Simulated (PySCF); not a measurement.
# Polarisability and C₆ of Hs⁷⁶⁺ (hassium, charge +76)

[Ar] 3d10 4s2 4p2, high-spin 3P determinant. Computed with PySCF 2.14 in an even-tempered Gaussian basis (17 s from 15 bohr⁻², ratio 2.5; 14 p from 19 bohr⁻², ratio 2.5; 7 d from 34 bohr⁻², ratio 2.5; 4 f from 87 bohr⁻², ratio 2.7; 4 g from 130 bohr⁻², ratio 2.7), with the spin-free X2C one-electron Hamiltonian (Gaussian nucleus). Coupled (time-dependent) response in atomic units; α is the mean over directions.

| method | mean α (bohr³) | α xx, yy, zz | C₆ (like pair) | S(−4) |
| --- | --- | --- | --- | --- |
| UHF | 0.003380 | 0.003888, 0.003126, 0.003126 | 0.0002921 | 4.059e-06 |
| PBE0 | 0.003352 | 0.003841, 0.003108, 0.003108 | 0.0002887 | 4.011e-06 |

S(−4) is the Cauchy moment in α(ω) = α(0) + S(−4) ω² + …

Spin-orbit coupling is absent.

α(iu) at PBE0:

```csv
u (hartree),α(iu) (bohr³)
0,0.003352
3.00,0.003316
6.00,0.003214
12.0,0.002870
18.0,0.002452
24.0,0.002059
30.0,0.001728
45.0,0.001174
60.0,0.0008693
90.0,0.0005755
150,0.0003523
```

A single London oscillator, α(iu) = α/(1 + u²/ω²), gives C₆ = (3/4) ω α². Matching the computed C₆ needs ω = 4 × 0.0002887 / (3 × 0.003352²) = 34.3 hartree.

For an ion, C₆ is the dispersion term alone; charge-induced terms of lower order in 1/R come first.

The components differ because the open shell of this determinant is not spherical; for a pure term their mean is the scalar polarisability.

Spin-orbit coupling is strong in this species (close to jj coupling), so the high-spin LS determinant is a model state, not a physical level.
